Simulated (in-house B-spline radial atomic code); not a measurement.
Response and correlation of the rutherfordium ion Rf³⁶⁺

Closed shell [Xe] 4f14. Computed with an all-electron radial atomic-structure program (B-spline basis): Dirac-Hartree-Fock, relativistic RPA (time-dependent Dirac-Hartree-Fock) for the response and second-order many-body perturbation theory for correlation, no-pair Dirac-Coulomb Hamiltonian, finite nucleus.

The configuration is carried over from the isoelectronic series.

Command:
```bash
python run_mb.py task.json out
```
Settings (nuclear radius in fm, box in bohr, cutoff in hartree):
```
basis_form          2
Z                   104
core_configuration  [Xe] 4f14
rms_radius          5.95324
mass_number         267
speed_of_light      137.036
box_radius          2.504
lmax                7
intervals           56
virtual_cutoff      270400.0
```

Run time, properties included: 18 s on 1 thread of Intel(R) Xeon(R) Platinum 8488C, on a shared host.

| multipole (bohr³, bohr⁵, bohr⁷) | uncoupled | coupled RPA |
| --- | --- | --- |
| dipole | 0.11482 | 0.10011 |
| quadrupole | 0.020192 | 0.02072 |
| octupole | 0.010607 | ? |

(1) What is the coupled octupole polarisability?

(2) Which subshells carry the dipole polarisability?

(3) What does the dipole shielding factor come to?

Dipole polarisability at imaginary frequency:

```json
{"u (Eh)": "0", "α(iu) (bohr³)": "0.1001"}
{"u (Eh)": "11.3", "α(iu) (bohr³)": "0.04298"}
{"u (Eh)": "33.8", "α(iu) (bohr³)": "0.01423"}
{"u (Eh)": "67.5", "α(iu) (bohr³)": "0.006058"}
{"u (Eh)": "113", "α(iu) (bohr³)": "0.002839"}
{"u (Eh)": "225", "α(iu) (bohr³)": "0.0009092"}
{"u (Eh)": "450", "α(iu) (bohr³)": "0.0002631"}
{"u (Eh)": "1130", "α(iu) (bohr³)": "4.579e-05"}
```

(4) What dispersion coefficients follow for two such ions (the dispersion part alone)?

Lowest J = 1 odd-parity excitations:

```
energy (eV)  oscillator strength  leading channel  weight
     139.46               0.0398     5p3/2 → d3/2   0.964
     183.14                 2.59     5p3/2 → d5/2   0.943
     308.23                  2.7     5p1/2 → d3/2   0.992
     406.91                 1.18     5p3/2 → s1/2   0.999
     563.22                0.217     5p1/2 → s1/2   0.994
     592.87               0.0388     5p3/2 → d3/2    0.98
     606.83                0.266     5p3/2 → d5/2   0.984
     657.29               0.0214     4f5/2 → d3/2   0.711
```

Second-order correlation energy by the highest angular momentum of the excited pair (hartree): s -0.04817, p -0.3172, d -0.8905, f -1.321, g -1.442, h -0.5011, i -0.2321, k -0.1154.

(5) What is the second-order correlation energy at the partial-wave limit?

Results:

(1) 0.011989 atomic units, +13 % against the uncoupled value.

(2) 5p3/2 76.2 %, 5p1/2 15.7 %, 4f7/2 3.8 %.

(3) The dipole shielding factor is 0.655, against the exact N/Z = 68/104 = 0.654 of the non-relativistic theorem.

(4) C6 = (3/π)∫α(iu)²du = 0.07703 hartree·bohr⁶ and C8 = 0.1004 hartree·bohr⁸.

(5) The listed waves sum to -4.8667 hartree; extrapolating the increments as (l + 1/2)⁻⁴ gives -5.1026 hartree, -2.04 eV per electron.
